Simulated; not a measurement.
Task: These are the eigenvalues of the occupied orbitals of an atom or ion with whole-number occupations (eV). Calculated with a radial shooting solver on a logarithmic mesh with Libxc functionals: non-relativistic Kohn-Sham, TPSS, spin-polarised, spherical densities, point nucleus; meta-GGA in the generalised Kohn-Sham scheme.

| orbital | eigenvalue |
|---|---|
| 1s down | -100227.5 |
| 1s up | -100227.5 |
| 2s up | -20680.05 |
| 2s down | -20668.27 |
| 2p up | -20149.14 |
| 2p down | -20140.66 |
| 3s up | -7917.097 |
| 3s down | -7906.414 |
| 3p up | -7677.842 |
| 3p down | -7665.735 |
| 3d up | -7255.784 |
| 3d down | -7239.409 |

Which element is it, and in what charge state? The configuration may be excited. Open shells, if any, are filled with parallel spins first.

Result: Z = 90, thorium, charge +64: Th64+ in [Ar] 3d8. The list shows which subshells hold electrons but not how many an open one holds; the 1s level, -3683.3 hartree, gives Z - s = 85.8 by -(Z - s)^2/2, which with screening narrows Z to a few neighbours, and the depths of the outer levels then fix element, charge and occupations together.

Cost: the run behind this needed 0.11 s of wall time on one thread (processor not recorded).
